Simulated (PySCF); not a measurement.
Below is a simulated gas-phase Ti 2p photoelectron spectrum of TiMe2(OMe)2, `C[O][Ti]([CH3])([CH3])[O]C`.

Every computed line was given a Gaussian of 0.8 eV full width at half maximum and an area set by the number of equivalent atoms (split 2:1 within a doublet); the highest printed point is 100. Method: delta-SCF UKS SCAN, pcX-2 on the ionised atom (unc-x2c-TZVPall on a metal), pcseg-1 elsewhere, spin-free X2C in PySCF 2.14.0.

```tsv
binding energy (eV)	intensity
460.4	0
460.6	2
460.8	7
461.0	24
461.2	54
461.4	88
461.6	100
461.8	81
462.0	46
462.2	19
462.4	5
462.6	1
462.8	0
463.0	0
463.2	0
463.4	0
463.6	0
463.8	0
464.0	0
464.2	0
464.4	0
464.6	0
464.8	0
465.0	0
465.2	0
465.4	0
465.6	0
465.8	0
466.0	0
466.2	0
466.4	2
466.6	6
466.8	17
467.0	34
467.2	48
467.4	48
467.6	34
467.8	17
468.0	6
468.2	1
468.4	0
```

Question: How many maxima does the curve show, and how many computed lines lie under it?

Answer: The curve has 2 maxima (at 461.6 and 467.3 eV). Under it lie 2 lines from 1 inequivalent titanium site, drawn as a 2p3/2, 2p1/2 pair.

Question: Decompose the envelope and assign each component. Bonds: Ti1–C2, Ti1–C6, Ti1–O10, Ti1–O15, O10–C11, O15–C16. Hydrogens: H3, H4, H5 on C2; H7, H8, H9 on C6; H12, H13, H14 on C11; H17, H18, H19 on C16.

Answer: 
```tsv
position (eV)	relative area	line	atoms	environment
461.58	0.67	Ti 2p3/2	Ti1	titanium bonded to 2 C and 2 O
467.30	0.33	Ti 2p1/2	Ti1	titanium bonded to 2 C and 2 O
```

Question: What are the centre and the root-mean-square width of the whole band?

Answer: The area-weighted mean of the lines is 463.48 eV. Their own spread about it is 2.70 eV (rms) and each Gaussian has σ = 0.8/2.355 = 0.34 eV; the variances add, which gives 2.72 eV.

Shake-up satellites, vibrational structure and lifetime widths aren't simulated. Spin contamination (⟨S²⟩ against 0.75 for a pure doublet) is marked for Ti 2p3/2 of Ti1 (0.87), which makes this value less certain. Spin–orbit coupling isn't in the SCF: each 2p doublet comes from a relaxed spin-free hole plus a matrix of the shell (mean-field spin–orbit coupling and the ground-state 2p splitting), with 2p3/2 averaged over its two sublevels. 2p1/2 minus 2p3/2 (ligand field included): Ti 5.72 eV. Satellites of the metal's 2p lines aren't described. Isolated species at its PBE0-D3(BJ)/def2-SVP geometry, gas phase. Metal 2p energies of this one-determinant scheme are less reliable than its 1s energies.

Cost: the PySCF run behind this (19 atoms in its input) took 4.3 min (wall time) on one thread of Intel Xeon at 2.5 GHz, with a peak memory of 0.98 GiB. The host was shared with other jobs.
